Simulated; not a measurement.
Mulliken charges of CH6BClSi (`B[SiH](C)Cl`) from PBE/def2-TZVPP (PBE0-D4/def2-TZVP geometry).

```json
{"atom": "B1", "x (Å)": "-0.977", "y (Å)": "1.489", "z (Å)": "-0.506", "charge (e)": "-0.061"}
{"atom": "Si2", "x (Å)": "0.198", "y (Å)": "-0.128", "z (Å)": "-0.586", "charge (e)": "0.314"}
{"atom": "C3", "x (Å)": "0.802", "y (Å)": "-0.853", "z (Å)": "1.018", "charge (e)": "-0.366"}
{"atom": "Cl4", "x (Å)": "-1.269", "y (Å)": "-1.375", "z (Å)": "-1.395", "charge (e)": "-0.227"}
{"atom": "H5", "x (Å)": "-1.087", "y (Å)": "2.222", "z (Å)": "-1.442", "charge (e)": "0.044"}
{"atom": "H6", "x (Å)": "-1.688", "y (Å)": "1.668", "z (Å)": "0.439", "charge (e)": "0.042"}
{"atom": "H7", "x (Å)": "1.310", "y (Å)": "-0.081", "z (Å)": "-1.572", "charge (e)": "-0.074"}
{"atom": "H8", "x (Å)": "-0.018", "y (Å)": "-0.952", "z (Å)": "1.731", "charge (e)": "0.114"}
{"atom": "H9", "x (Å)": "1.247", "y (Å)": "-1.837", "z (Å)": "0.857", "charge (e)": "0.110"}
{"atom": "H10", "x (Å)": "1.565", "y (Å)": "-0.204", "z (Å)": "1.459", "charge (e)": "0.104"}
```

**Question.** By hand: the dipole of these point charges (1 e Å = 4.8032 D).

**Answer.** Σ q r = (0.199, 0.335, 0.306) e Å, of length 0.495 e Å = 2.38 D.

**Question.** How does the dipole of the full density compare? (Best estimate.)

**Answer.** The program gave: (0.258, 0.114, 0.269) e Å, 1.87 D; the point charges give 1.27 times that, at 27° from its direction.

Point charges leave out the atoms' own dipoles, such as those of lone pairs, and Mulliken's split depends on the basis, so the two needn't agree.

Wall-clock times of runs on this molecule (10 atoms): PBE0-D4/def2-TZVPP single point, 4.1 s; PBE0-D4/def2-TZVP relaxation, 86 s; PBE0-D4/def2-TZVP vibrational analysis, 2.7 min. They ran on 2 threads of Arm Neoverse V2. The hosts were shared, and the program was a development build.
